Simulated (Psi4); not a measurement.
H$_{3}$S, charge +1, singlet, geometry from GFN2-xTB.

Psi4 was given this input:
```
memory 2 GB

molecule mol {
1 1
  S     0.008152   -0.006678    0.114753
  H    -0.525802    1.066360   -0.517771
  H     1.091325   -0.058028   -0.698085
  H    -0.695957   -0.901485   -0.620200
}

set basis 6-31g**
set reference rhf

energy('ccsd(t)')
print_variables()
```

Problem. Give the coupled-cluster correlation energy (without the perturbative part) at the level Psi4 with CCSD(T)/6-31G**.

Solution. -0.1755 Eh

Problem. What is the computed MP2 correlation energy (CCSD(T)/6-31G**)?

Solution. -0.1513 Eh

Problem. What is the computed nuclear repulsion energy (CCSD(T)/6-31G**)?

Solution. 19.5455 Eh

Problem. Give the number of basis functions at the level CCSD(T)/6-31G**.

Solution. 34

Problem. What is the computed total energy (CCSD(T)/6-31G**)?

Solution. -399.130345 Ha
